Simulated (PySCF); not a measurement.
**Structure elucidation problem**

An unknown has the formula C6H9ClO2Si. Its calculated NMR data are:

1H NMR (400 MHz, computed): δ 10.84 (s, 1H), 10.75 (s, 1H), 5.35 (t, 2H), 2.25 (s, 3H), 2.23 (t, 2H).

13C{1H} NMR (computed): δ 202.6, 191.3, 160.7, 154.1, 29.2, 13.4.

[PySCF 2.14.0 with density-fitted response routines: shieldings: GIAO PBE0/pcSseg-1; geometry: GFN2-xTB; one computed conformer; relativity neglected; isolated molecule; rapidly exchanging positions averaged]

References, each an isolated molecule treated in the same way: 1H and 13C vs TMS.

Deduce the structure.

## Answers


- The formula gives 3 degrees of unsaturation (no ring in the answer).
- 6 carbon signals for 6 carbons: no two carbons are equivalent.
- Carbon types of the structure: 2 × C, 2 × CH, 1 × CH2, 1 × CH3, leaving 2 H on heteroatoms.
- δC 202.6, 191.3: aldehyde carbonyl carbon; low-lying n→π* states of the double bond to the heteroatom give a large paramagnetic term (-265 ppm).
- δC 160.7, 154.1: β carbon of a C=C–C=O unit; conjugation with the carbonyl draws π density from the β position.
- δC 13.4: allylic methyl carbon; saturated and bonded to C and H only.
- δH 10.84, 10.75: hydrogen on an aldehyde carbonyl carbon; deshielded by the polar, anisotropic C=O bond.
- δH 5.35: hydrogen on a silicon bonded to C, Cl.
- δH 2.25: hydrogen on an allylic methyl carbon; allylic position.
- δH 2.23: hydrogen on an allylic sp3 CH2 bonded to Si; allylic position.

The compound is `C/C(C=O)=C(/C=O)C[SiH2]Cl`.

This is the structure that produced the data.

Shifts are as computed. Against solution values, carbons near 30 ppm lie about +3 ppm off and those near 130 ppm about +5 ppm. Of 1211 compounds with measured shifts, 218 miss one by over three times the rms of a fit or turn the order of signals round; such compounds aren't used in these exercises. Multiplicities follow the n + 1 count of equivalent neighbours, as no J values were calculated; m marks all less simple cases, F and P coupling included.

Time and hardware: the PBE0/pcSseg-1 NMR shielding run behind this (19 atoms in its input) needed 3.2 min of wall time on one thread of Intel Xeon at 2.5 GHz, with a peak memory of 1.1 GiB. The host was shared with other jobs, which can slow a run.
